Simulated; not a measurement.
The input:
Input:
```yaml
crystal:
  periodic: [false, false, false]
  atoms:
    - {symbol: B, position_ang: [0.23473785, 0.04079648, 0.24010257]}
    - {symbol: F, position_ang: [1.50646615, -0.35490125, 0.07552885]}
    - {symbol: F, position_ang: [-0.06024322, 0.36063891, 1.50859213]}
    - {symbol: Cl, position_ang: [-0.51771766, 0.96800932, -1.04863556]}
    - {symbol: O, position_ang: [-0.57505132, -1.59191385, 0.16761570]}
    - {symbol: H, position_ang: [-1.19185518, -1.87939414, 1.77109942]}
    - {symbol: H, position_ang: [0.12963532, -2.22484375, -0.03016275]}
basis:
  gaussian:
    orbitals: 6-31G
magnetization: {spin_polarized: false}
correlation: {method: sc_nevpt2, electrons: all, active_space: {window: {electrons: 4, orbitals: 3}}}
```

**Question.** Estimate the total energy that SC-NEVPT2/6-31G, CASSCF(4,3) returns for this input.

**Answer.** -759.466232 Ha

**Question.** Predict the number of basis functions from SC-NEVPT2/6-31G, CASSCF(4,3).

**Answer.** 53
